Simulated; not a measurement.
The gradient vanishes at this geometry of [AsH3]+.

```xyz
4

As     0.0000     0.0000     0.0000
H      1.4748     0.0000     0.0000
H     -0.7374     1.2773     0.0000
H     -0.7374    -1.2773     0.0000
```
Charge +1, spin multiplicity 2.

Task: A frequency calculation with Hartree-Fock/def2-TZVP, unrestricted follows. What does it show?

Result: First-order saddle, 762i cm⁻¹. Vibrational wavenumbers (cm⁻¹): 762i, 978, 978, 2465, 2522, 2522. The lowest imaginary mode moves mainly H2, H3, H4. Stepping along it and relaxing lowers the energy by 5.11 kcal/mol: the bonds are kept, in a shape that is pyramidal, angles summing to 337° (that point against this one: another conformation or arrangement), and the point group is then C3v (minimum). At the final point <S²> = 0.76.
